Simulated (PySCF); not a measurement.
# [Ce(CN)2]2+ at several levels of theory

Computed with PySCF 2.14.0 (density fitting, no spin-orbit coupling) at the geometry relaxed with PBE0:

```xyz
5
[Ce(CN)2]2+ (singlet)
Ce    0.0000    0.0000   -0.8282
C     1.6609    0.0000    0.6019
N     2.5176    0.0000    1.4129
C    -1.6609    0.0000    0.6019
N    -2.5176    0.0000    1.4129
```

```
level                                              basis    state  HOMO (eV)  gap (eV)  charge on Ce1 (e)  population of f-type functions on Ce1 (polarisation alone where 4f lies in the core)  dipole about the centre of mass (D)  largest force component (eV/Å)
 PBE0  Ce lcecp-2-SVP with ECP46, C def2-SVP, N def2-SVP  singlet          –         –               2.13                                                                                  0.07                                 6.21                            0.00
  PBE                                           the same  singlet          –         –               1.97                                                                                  0.06                                 5.40                            1.32
   HF                                           the same  singlet          –         –               2.48                                                                                  0.08                                 8.16                            3.18
```

In the lcecp rows the 4f levels are missing from HOMO and gap, and the state counts the valence alone.

Charges are Mulliken's, which hang on the basis. The relaxation used the grid (50, 194), these runs (75, 302) or, all-electron (x2c bases, spin-free X2C Hamiltonian), (99, 590).

Question: What does PBE0 with Ce lcecp-2-TZVP with ECP46, C def2-TZVP, N def2-TZVP give here?

Answer: state singlet, charge on Ce1 (e) 2.29, population of f-type functions on Ce1 (polarisation alone where 4f lies in the core) 0.06, dipole about the centre of mass (D) 6.28, largest force component (eV/Å) 0.59. Time: 32 s on 2 threads of Arm Neoverse V1, on a shared host, from free ions and atoms.
